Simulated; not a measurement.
Reactions of C$_{2}$H$_{8}$AlFSi, SMILES `[CH3][AlH][SiH2]CF`.

Program: an electronic-structure code. Geometries: PBE0-D4/def2-TZVP. ΔE: electronic, gas phase. CCSD(T)/CBS adds triple-zeta CCSD(T) − MP2 to the extrapolated MP2 energy (def2 sets, frozen cores). This one scheme is used for every species. def2 core potentials past Kr. For In outer-core shells are correlated without core-valence functions, which leaves a few kJ/mol of doubt a bond. One conformer a species, not always the lowest. Close contacts that the SMILES don't draw, and that count in the energies: F···Al 2.06 Å in `[CH3][AlH][SiH2]CF`; H···Al 1.98 Å in `[CH3][AlH][SiH2]S[SiH3]`.

Order these by ΔE at CCSD(T)/CBS, lowest first. (Estimate.)
A. `[CH3][AlH][SiH2]CF` + `[OH][InH][F]` → `[OH][In]([F])[CH2]F` + `[CH3][AlH][SiH3]`
B. `[CH3][AlH][SiH2]CF` → `[CH3][AlH][SiH3]` + `[CH]F`
C. `[CH3][AlH][SiH2]CF` + `BCl` → `B[SiH2]CF` + `[CH3][AlH][Cl]`
D. `[CH3][AlH][SiH2]CF` + H₂O → `[CH3][AlH][OH]` + `FC[SiH3]`
E. `[CH3][AlH][SiH2]CF` + `NC[SiH2]F` → `[CH3][AlH][CH2][SiH2]F` + `N[SiH2]CF`
F. `[CH3][AlH][SiH2]CF` + `FCS` → `[CH3][AlH][S]CF` + `FC[SiH3]`
G. `[CH3][AlH][SiH2]CF` + `[SiH3]S` → `[CH3][AlH][SiH2]S[SiH3]` + `CF`
H. `[CH3][AlH][SiH2]CF` + H₂ → `FC[SiH3]` + `[CH3][AlH2]`

E (-136.9 kJ/mol), D (-114.6 kJ/mol), F (-90.6 kJ/mol), G (-81.8 kJ/mol), C (-27.3 kJ/mol), H (+11.7 kJ/mol), A (+37.2 kJ/mol), B (+400.3 kJ/mol).

Largest T1 diagnostic: 0.018, for `[CH]F`.

Wall times of runs on species here (2 to 14 atoms): PBE0-D4/def2-TZVP relaxation (21 runs), 0.15 to 76 s each; PBE0-D4/def2-TZVP vibrational analysis (17 runs), 0.15 s to 3.8 min each. They ran on 2 to 4 threads of various AMD EPYC, Arm Neoverse and Intel Xeon processors (where recorded). Some hosts were shared, so the times are rough. The program was a development build.
